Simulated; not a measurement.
A geometry optimisation was started from the structure below. SiH2F, start shape: pyramidal, angles summing to 284°.

```xyz
4

Si     0.0267     0.0462     0.5798
H      1.1927     0.0462    -0.1488
H     -0.5563     1.0560    -0.1488
F     -0.6631    -1.1485    -0.2822
```
Charge 0, spin multiplicity 2.

Problem. Where does a relaxation with frozen-core CCSD(T)/def2-TZVP, unrestricted take it?

Solution. After 7 energy evaluations the energy has fallen by 20.2 kcal/mol and the intended bonds are there, in a shape that is pyramidal, angles summing to 328°. The end point (Cs): minimum.

Final geometry:
```xyz
4

Si     0.0122     0.0211     0.3867
H      1.4205     0.0081    -0.0806
H     -0.7032     1.2342    -0.0806
F     -0.7295    -1.2635    -0.2256
```

At the end point <S²> of the reference = 0.75. Bonds are judged by distance (1.2 times the sum of covalent radii, 1.32 for bridging hydrogen, 1.5 where pieces are held stiffly; atoms across a flat four-ring of two O, N, S or halogen bridges, and doubly bridged s-block atoms, are not joined).
